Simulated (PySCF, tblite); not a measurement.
Species: C6H14P2.
Atom-mapped SMILES: `[CH3:1][CH2:2]/[C:3]([CH3:4])=[P:5]\[P:6]([CH3:7])[CH3:8]` (hydrogens: H9, H10, H11 on C1; H12, H13 on C2; H14, H15, H16 on C4; H17, H18, H19 on C7; H20, H21, H22 on C8)

Computed geometry: GFN2-xTB, gas phase.

Some entries are withheld. Bonds in one row agree within 0.01 Å.

| coordinate | value |
| --- | --- |
| C1–C2 | 1.529 Å |
| C2–C3 | 1.500 Å |
| C3–C4 | ? |
| C3=P5 | ? |
| P5–P6 | ? |
| P6–C7, P6–C8 | ? |
| C1–H9, C1–H10, C1–H11 | 1.088 Å |
| C2–H12, C2–H13 | 1.093 Å |
| C4–H14, C4–H15, C4–H16 | 1.090 Å |
| C7–H17 and 5 like bonds | 1.089 Å |
| C1–C2–C3 | ? |
| C2–C3–C4 | 115.1° |
| C2–C3–P5 | ? |
| C4–C3–P5 | ? |
| C3–P5–P6 | 102.3° |
| P5–P6–C7 | 97.1° |
| P5–P6–C8 | 95.9° |
| C7–P6–C8 | 97.6° |

Estimate the withheld lengths and angles.

- C3–C4 = 1.496 Å, drawn single (ends: carbon bonded to 2 C and P; methyl carbon); 0.01 Å above the sum of covalent radii, 1.49 Å.
- C3=P5 = 1.684 Å, drawn double (ends: carbon bonded to 2 C and P; phosphorus bonded to C and P); 0.12 Å below the sum of covalent radii, 1.80 Å.
- P5–P6 = 2.196 Å, drawn single (ends: phosphorus bonded to C and P; three-coordinate phosphorus); 0.06 Å above the sum of covalent radii, 2.14 Å.
- P6–C7, P6–C8 = 1.858 Å, drawn single (three-coordinate phosphorus to sp3 carbon bound to phosphorus); 0.03 Å above the sum of covalent radii, 1.83 Å.
- C1–C2–C3 = 110.5°, at the chain CH2 carbon; the outer atoms are 2.489 Å apart.
- C2–C3–P5 = 126.3°, at the carbon bonded to 2 C and P; the outer atoms are 2.842 Å apart.
- C4–C3–P5 = 118.6°, at the carbon bonded to 2 C and P; the outer atoms are 2.735 Å apart.

Radii are Cordero's, carbon taken as 0.76, 0.73 or 0.69 Å for four, three, and two or fewer neighbours.

Its lowest GFN2-xTB frequency is 15 cm⁻¹, too small to tell a flat minimum from a shallow saddle. One conformer, not necessarily the lowest (C1–C2–C3–C4 93°, C3–P5–P6–C7 -108°). 3 starts were optimised and ended at 0.00, 0.03 and 0.03 kcal/mol (GFN2-xTB); the lowest of these is shown.

One of the runs behind this, the PBE0/pcSseg-1 NMR shielding run (22 atoms in its input), needed 1.8 min of wall time on one thread (processor not recorded).
